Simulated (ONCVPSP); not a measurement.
# Varying the ONCV potential for Fm (Z = 100)

Base potential:

fermium (Fm), optimised norm-conserving Vanderbilt (ONCV), made with ONCVPSP 4.0.1 (LDA (Perdew-Wang 92), fully relativistic). Core [Xe] 4f14 5d10, reference 5f12 6s2 6p6 7s1 (charge +1). Waves: 6s+7s: rc 1.70 bohr, ncon 4, nbas 8, qcut 6.2 1/bohr, 2 projectors; 6p: rc 2.10 bohr, ncon 4, nbas 7, qcut 5.7 1/bohr, 2 projectors, debl 2 Ha; d scattering state at 0.12 Ha: rc 1.75 bohr, ncon 3, nbas 6, qcut 6.3 1/bohr, 2 projectors, debl 1.5 Ha; 5f: rc 1.05 bohr, ncon 4, nbas 9, qcut 12.1 1/bohr, 2 projectors, debl 2.2 Ha. Local part: polynomial inside 0.80 bohr (lpopt 5, dvloc0 3 Ha). Core correction: Teter function, fcfact 5, rcfact 1.05.

Open shells are filled in proportion to 2j + 1.

In the d channel the program set the typed energies aside and used 0.050, 1.550 Ha (j = l + 1/2; the other j can differ).

All-electron outer shells of the reference configuration (LDA (PZ), scalar-relativistic, ld1.x):

```csv
shell,level (eV),outermost node (bohr),outermost maximum (bohr)
6s,-67.31,0.66,1.14
6p,-32.06,0.76,1.39
5f,-12.04,0.37,0.82
7s,-9.89,1.50,2.99
```

Cutoffs, loose and tight: the cutoffs (Ha) at which the residual kinetic energy of the hardest occupied pseudo-wave falls to 1 and 0.1 mHa per electron. They do not see the model core or the augmentation charge, which bear on the density cutoff. Test errors are all-electron minus pseudo excitation energies from the reference, over the configurations 5f12 6s2 6p6 7s2; 5f12 6s2 6p6 7s0; 5f11 6s2 6p6 7s0; 5f12 6s2 6p6 7s0 7p2. A dash means not determined; rows that change the core or the reference have their own tests.

A true bound ghost makes a file unfit for plane-wave use even where its test errors are small: the radial tests pick states by their node count and pass the ghost by.

```tsv
change	outcome	cutoff, loose	cutoff, tight	bound ghosts	GHOST(+) flags above zero	largest test error (meV)
base	generated, projector energies reset by the program	75 Ha	282 Ha	s, p3/2, d5/2, p1/2, d3/2	s	-4.4
core correction Teter function, fcfact 5, rcfact 1.02	generated, projector energies reset by the program	75 Ha	282 Ha	s, p3/2, d5/2, p1/2, d3/2	s	-4.1
core correction Teter function, fcfact 5, rcfact 1.2	generated, projector energies reset by the program	75 Ha	282 Ha	s, p3/2, d5/2, p1/2, d3/2	s	-6.0
core correction Teter function, fcfact 5, rcfact 1.34	generated, projector energies reset by the program	75 Ha	282 Ha	s, p3/2, d5/2, p1/2, d3/2	s	-8.0
```

**Question.** What comes out with this change to the base: core correction Teter function, fcfact 5, rcfact 1.58?

**Answer.** outcome: generated, projector energies reset by the program; cutoff, loose: 75 Ha; cutoff, tight: 282 Ha; bound ghosts: s, p3/2, d5/2, p1/2, d3/2; GHOST(+) flags above zero: s; largest test error (meV): -15.

**Question.** What comes out with this change to the base: core correction Teter function, fcfact 5, rcfact 1.98?

**Answer.** outcome: generated, projector energies reset by the program; cutoff, loose: 75 Ha; cutoff, tight: 282 Ha; bound ghosts: s, p3/2, d5/2, p1/2, d3/2; GHOST(+) flags above zero: s; largest test error (meV): -67.

**Question.** What comes out with this change to the base: core correction Teter function, fcfact 5, rcfact 1.74?

**Answer.** outcome: generated, projector energies reset by the program; cutoff, loose: 75 Ha; cutoff, tight: 282 Ha; bound ghosts: s, p3/2, d5/2, p1/2, d3/2; GHOST(+) flags above zero: s; largest test error (meV): -26.

Reading the sweep of the rcfact (base included, trends over the rows without a ghost): Bound ghosts are found at 1.02, 1.05, 1.2, 1.34, 1.58, 1.74, 1.98. Every judged row has one, so this setting neither creates nor removes them.

Time and hardware: 7 timed runs behind this needed 7.7 to 8.1 s of wall time each (median 7.8 s), on one thread (processor not recorded).
